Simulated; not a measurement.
Md XXVII, configuration [Xe] 4f14 5d7.

Calculated with a radial shooting solver on a logarithmic mesh with Libxc functionals: scalar-relativistic Kohn-Sham, PBE, spin-unpolarised, spherical densities, point nucleus.

Energy parts (hartree):
| part | energy |
|---|---|
| total | -35395.7957 |
| kinetic | 43835.0918 |
| electron-nucleus | -89704.1721 |
| Hartree | 11006.2474 |
| exchange-correlation | -532.9628 |

Orbitals (lengths in bohr, moments of r in powers of bohr; <r^-3> diverges for s and p1/2):
| orbital | occ. | eigenvalue (hartree) | <r^-3> |
|---|---|---|---|
| 1s | 2 | -5416.280 | - |
| 2s | 2 | -1071.340 | - |
| 2p | 6 | -859.4450 | 71580 |
| 3s | 2 | -296.9220 | - |
| 3p | 6 | -239.3941 | 18050 |
| 3d | 10 | -197.1756 | 1819 |
| 4s | 2 | -97.49456 | - |
| 4p | 6 | -78.71743 | 5035 |
| 4d | 10 | -62.57533 | 473.1 |
| 4f | 14 | -46.45558 | 110.5 |
| 5s | 2 | -40.22666 | - |
| 5p | 6 | -33.76795 | 1490 |
| 5d | 7 | -27.66536 | 132.6 |

The highest occupied level is 5d at -752.81 eV. For comparison, the ionisation energy in NIST's Atomic Spectra Database is 760 eV (theoretical). In exact Kohn-Sham theory the highest level is minus the ionisation energy, but local and semilocal functionals leave it too shallow, through self-interaction and a potential that decays too fast; potentials with the right tail come closer.

Beside tabulated values, note that spin-unpolarised runs miss the spin-polarisation part of the exchange energy of open shells, and scalar-relativistic runs lack spin-orbit coupling.

Time and hardware: the calculation behind this took 0.17 s of wall time on one thread (processor not recorded).
